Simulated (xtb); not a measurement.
Here is a job for xtb.
```
$ xtb mol.xyz --gfn 2 --alpb hexane --json

# file mol.xyz
3

C     -1.28632769     0.05918624     0.01517944
C      0.00059880     0.00960336     0.00809238
C      1.28572888    -0.06878959    -0.02327182
```

Question: Give the total energy at the level GFN2-xTB with ALPB(hexane) in xtb.

Answer: -165.8572 eV

Question: Estimate the HOMO-LUMO gap that GFN2-xTB with ALPB(hexane) returns for this input.

Answer: 1.31 eV

Question: What is the computed dipole moment (GFN2-xTB with ALPB(hexane))?

Answer: 0.05 D. It comes from the slight bend in the input geometry; exactly linear, symmetric C3 has no dipole moment.
